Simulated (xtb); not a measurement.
xtb input (GFN2-xTB):

```bash
xtb mol.xyz --gfn 2 --sp --chrg -1 --uhf 1
```
mol.xyz:
```
3

Ge     0.14873945    -0.02319735     0.18657275
O      0.91303674     0.23121470    -1.31521284
O     -1.50799452    -0.13842532     0.56892185
```

Output:

```
           -------------------------------------------------
          |                Calculation Setup                |
           -------------------------------------------------

           -------------------------------------------------
          |                 G F N 2 - x T B                 |
           -------------------------------------------------

        Reference                      10.1021/acs.jctc.8b01176
      * Hamiltonian:
        H0-scaling (s, p, d)           1.850000    2.230000    2.230000
        zeta-weighting                 0.500000
      * Dispersion:
        s8                             2.700000
        a1                             0.520000
        a2                             5.000000
        s9                             5.000000
      * Repulsion:
        kExp                           1.500000    1.000000
        rExp                           1.000000
      * Coulomb:
        alpha                          2.000000
        third order                    shell-resolved
        anisotropic                    true
        a3                             3.000000
        a5                             4.000000
        cn-shift                       1.200000
        cn-exp                         4.000000
        max-rad                        5.000000

          ...................................................
          :                      SETUP                      :
          :.................................................:
          :  # basis functions                  18          :
          :  # atomic orbitals                  17          :
          :  # shells                            7          :
          :  # electrons                        17          :
          :  max. iterations                   250          :
          :  Hamiltonian                  GFN2-xTB          :
          :  restarted?                      false          :
          :  GBSA solvation                  false          :
          :  PC potential                    false          :
          :  electronic temp.          300.0000000     K    :
          :  accuracy                    1.0000000          :
          :  -> integral cutoff          0.2500000E+02      :
          :  -> integral neglect         0.1000000E-07      :
          :  -> SCF convergence          0.1000000E-05 Eh   :
          :  -> wf. convergence          0.1000000E-03 e    :
          :  Broyden damping             0.4000000          :
          :  net charge                         -1          :
          :  unpaired electrons                  1          :
          ...................................................

 iter      E             dE          RMSdq      gap      omega  full diag
   1     -9.9878655 -0.998787E+01  0.290E+01    2.57       0.0  T
   2     -9.9222105  0.656551E-01  0.114E+01    4.41       1.0  T
   3     -9.9961167 -0.739062E-01  0.173E+01    2.59       1.0  T
   4    -10.2932022 -0.297086E+00  0.148E+00    3.76       1.0  T
   5    -10.2931291  0.731571E-04  0.150E+00    3.76       1.0  T
   6    -10.2962337 -0.310460E-02  0.145E-01    3.70       1.0  T
   7    -10.2962666 -0.328899E-04  0.359E-02    3.69       1.6  T
   8    -10.2962665  0.474316E-07  0.133E-02    3.69       4.3  T
   9    -10.2962670 -0.455773E-06  0.383E-04    3.69     150.7  T
  10    -10.2962670 -0.107207E-09  0.285E-04    3.69     202.8  T

   *** convergence criteria satisfied after 10 iterations ***

         #    Occupation            Energy/Eh            Energy/eV
      -------------------------------------------------------------
         1        2.0000           -0.4131182             -11.2415
       ...           ...                  ...                  ...
         3        2.0000           -0.3238959              -8.8137
         4        2.0000           -0.2092121              -5.6930
         5        2.0000           -0.1986870              -5.4065
         6        2.0000           -0.1967688              -5.3544
         7        2.0000           -0.1805327              -4.9125
         8        2.0000           -0.1697736              -4.6198
         9        1.0000           -0.0983024              -2.6749 (HOMO)
        10                          0.0373518               1.0164 (LUMO)
        11                          0.1457836               3.9670
        12                          0.2639756               7.1831
        13                          0.2776321               7.5548
        14                          0.2992760               8.1437
       ...                                ...                  ...
        17                          0.8618782              23.4529
      -------------------------------------------------------------
                  HL-Gap            0.1356542 Eh            3.6913 eV
             Fermi-level           -0.0822567 Eh           -2.2383 eV

 SCC (total)                   0 d,  0 h,  0 min,  0.002 sec
 SCC setup                      ...        0 min,  0.000 sec (  4.190%)
 Dispersion                     ...        0 min,  0.000 sec (  1.315%)
 classical contributions        ...        0 min,  0.000 sec (  1.086%)
 integral evaluation            ...        0 min,  0.000 sec ( 13.817%)
 iterations                     ...        0 min,  0.001 sec ( 58.414%)
 molecular gradient             ...        0 min,  0.000 sec ( 16.752%)
 printout                       ...        0 min,  0.000 sec (  4.078%)

         :::::::::::::::::::::::::::::::::::::::::::::::::::::
         ::                     SUMMARY                     ::
         :::::::::::::::::::::::::::::::::::::::::::::::::::::
         :: total energy             -10.283794513519 Eh    ::
         :: gradient norm              0.025953491714 Eh/a0 ::
         :: HOMO-LUMO gap              3.691338986142 eV    ::
         ::.................................................::
         :: SCC energy               -10.296266973677 Eh    ::
         :: -> isotropic ES            0.209587212953 Eh    ::
         :: -> anisotropic ES          0.010237180956 Eh    ::
         :: -> anisotropic XC         -0.001404106753 Eh    ::
         :: -> dispersion             -0.001416506097 Eh    ::
         :: repulsion energy           0.012472460158 Eh    ::
         :: add. restraining           0.000000000000 Eh    ::
         :: total charge              -1.000000000000 e     ::
         :::::::::::::::::::::::::::::::::::::::::::::::::::::

           -------------------------------------------------
          |                Property Printout                |
           -------------------------------------------------

    * Orbital Energies and Occupations

         #    Occupation            Energy/Eh            Energy/eV
      -------------------------------------------------------------
         1        2.0000           -0.4131182             -11.2415
         2        2.0000           -0.3891477             -10.5892
         3        2.0000           -0.3238959              -8.8137
         4        2.0000           -0.2092121              -5.6930
         5        2.0000           -0.1986870              -5.4065
         6        2.0000           -0.1967688              -5.3544
         7        2.0000           -0.1805327              -4.9125
         8        2.0000           -0.1697736              -4.6198
         9        1.0000           -0.0983024              -2.6749 (HOMO)
        10                          0.0373518               1.0164 (LUMO)
        11                          0.1457836               3.9670
        12                          0.2639756               7.1831
        13                          0.2776321               7.5548
        14                          0.2992760               8.1437
Note: The following floating-point exceptions are signalling: IEEE_DENORMAL
normal termination of xtb
        15                          0.3904421              10.6245
        16                          0.7035619              19.1449
        17                          0.8618782              23.4529
      -------------------------------------------------------------
                  HL-Gap            0.1356542 Eh            3.6913 eV
             Fermi-level           -0.0822567 Eh           -2.2383 eV

     #   Z          covCN         q      C6AA      α(0)
     1  32 Ge       1.565     0.279   252.249    33.274
     2   8 O        0.783    -0.640    27.158     6.985
     3   8 O        0.783    -0.640    27.158     6.985

 Mol. C6AA /au·bohr⁶  :        663.513842
 Mol. C8AA /au·bohr⁸  :      38472.313749
 Mol. α(0) /au        :         47.244402

Wiberg/Mayer (AO) data.
largest (>0.10) Wiberg bond orders for each atom

 ---------------------------------------------------------------------------
     #   Z sym  total        # sym  WBO       # sym  WBO       # sym  WBO
 ---------------------------------------------------------------------------
     1  32 Ge   3.410 --     3 O    1.705     2 O    1.705
     2   8 O    1.922 --     1 Ge   1.705     3 O    0.216
     3   8 O    1.922 --     1 Ge   1.705     2 O    0.216
 ---------------------------------------------------------------------------

Topologies differ in total number of bonds
Writing topology from bond orders to xtbtopo.mol

molecular dipole:
                 x           y           z       tot (Debye)
 q only:        0.798      -0.124       1.000
   full:        0.894      -0.139       1.121       3.661
molecular quadrupole (traceless):
                xx          xy          yy          xz          yz          zz
 q only:       -4.666      -1.444       5.700       7.095       1.305      -1.035
  q+dip:       -4.965      -1.547       6.030       7.627       1.380      -1.065
   full:       -6.581      -1.934       8.393       9.249       1.923      -1.812

           -------------------------------------------------
          | TOTAL ENERGY              -10.283794513519 Eh   |
          | GRADIENT NORM               0.025953491714 Eh/α |
          | HOMO-LUMO GAP               3.691338986142 eV   |
           -------------------------------------------------

------------------------------------------------------------------------
------------------------------------------------------------------------
 total:
 SCF:
```
